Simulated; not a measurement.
Reactions of CHBClN (`N#CBCl`).

Program: an electronic-structure code. Geometries: PBE0-D4/def2-TZVP. ΔE: electronic, gas phase. CCSD(T)/CBS is the MP2 limit (def2-TZVPP, def2-QZVPP) plus CCSD(T) − MP2 in def2-TZVPP, frozen cores. This one scheme is used for every species. DFT in def2-TZVPP. Elements past krypton have def2 core potentials. For Ge, Se, Sn outer-core shells are correlated without core-valence functions, which leaves a few kJ/mol of doubt a bond. Scalar relativity is left out up to krypton. Each species was taken in one conformer, which may not be the lowest.

```json
{"reaction": "`N#CBCl` + `C[S][Al]([Cl])[Cl]` → `N#CB(Cl)Cl` + `C[S][AlH][Cl]`", "ωB97M-V (kcal/mol)": "18.8", "PBE-D4 (kcal/mol)": "16.3", "HF/CBS(def2) (kcal/mol)": "23.0"}
{"reaction": "`N#CBCl` + `N[SiH2]CCF` → `N[SiH2]CBCl` + `N#CCF`", "ωB97M-V (kcal/mol)": "1.3", "PBE-D4 (kcal/mol)": "0.8", "HF/CBS(def2) (kcal/mol)": "2.9"}
{"reaction": "`N#CBCl` + `C[C](=N)[GeH3]` → `CC(=N)BCl` + `N#[C][GeH3]`", "ωB97M-V (kcal/mol)": "-2.2", "PBE-D4 (kcal/mol)": "0.6", "HF/CBS(def2) (kcal/mol)": "-4.3"}
{"reaction": "`N#CBCl` + `O[SiH3]` → `[SiH3]OBCl` + `C#N`", "ωB97M-V (kcal/mol)": "-25.2", "PBE-D4 (kcal/mol)": "-22.6", "HF/CBS(def2) (kcal/mol)": "-26.4"}
{"reaction": "`N#CBCl` + `FC(F)(F)O[SiH3]` → `FC(F)(F)OBCl` + `N#C[SiH3]`", "ωB97M-V (kcal/mol)": "-8.0", "PBE-D4 (kcal/mol)": "-7.9", "HF/CBS(def2) (kcal/mol)": "-7.2"}
{"reaction": "`N#CBCl` + `CCO` → `CCOBCl` + `C#N`", "ωB97M-V (kcal/mol)": "-26.2", "PBE-D4 (kcal/mol)": "-24.0", "HF/CBS(def2) (kcal/mol)": "-26.7"}
{"reaction": "`N#CBCl` + `[SiH3][SeH]` → `[SiH3][Se]BCl` + `C#N`", "ωB97M-V (kcal/mol)": "-7.1", "PBE-D4 (kcal/mol)": "-7.9", "HF/CBS(def2) (kcal/mol)": "-3.9"}
{"reaction": "`N#CBCl` + `[SH][GeH3]` → `N#C[S][GeH3]` + `BCl`", "ωB97M-V (kcal/mol)": "17.4", "PBE-D4 (kcal/mol)": "15.5", "HF/CBS(def2) (kcal/mol)": "18.9"}
{"reaction": "`N#CBCl` + `CC[SiH3]` → `CC([SiH3])BCl` + `C#N`", "ωB97M-V (kcal/mol)": "4.3", "PBE-D4 (kcal/mol)": "5.3", "HF/CBS(def2) (kcal/mol)": "8.2"}
{"reaction": "`N#CBCl` + `N#[C][SnH2][C]#N` → `N#[C][SnH]([C]#N)[C]#N` + `BCl`", "ωB97M-V (kcal/mol)": "11.2", "PBE-D4 (kcal/mol)": "13.3", "HF/CBS(def2) (kcal/mol)": "9.7"}
```

Task: Give the CCSD(T)/CBS values in the same order. (An estimate is asked.)

Result: Computed: 20.0, 2.1, -1.9, -25.1, -7.7, -26.1, -8.9, 17.4, 3.9, 9.0 kcal/mol.

Largest T1 diagnostic: 0.015, for `N#[C][SnH]([C]#N)[C]#N`.

Wall times of runs on species here (3 to 13 atoms): PBE-D4/def2-TZVPP single point (27 runs), 0.35 to 11 s each on 2 to 4 threads; CCSD(T)/def2-QZVPP single point (5 runs), 3.6 to 58 s each on 2 to 4 threads, plus one NVIDIA H100 GPU for 2 of the runs; MP2/def2-QZVPP single point (22 runs), 4.3 to 41 s each on 2 to 4 threads, plus one NVIDIA H100 GPU for one of the runs; PBE0-D4/def2-TZVP vibrational analysis (21 runs), 3.1 s to 4.3 min each on 2 to 4 threads, plus one NVIDIA H100 GPU for one of the runs. They ran on various AMD EPYC, Arm Neoverse and Intel Xeon processors (where recorded). Some hosts and some GPUs were shared, so the times are rough. The program was a development build.
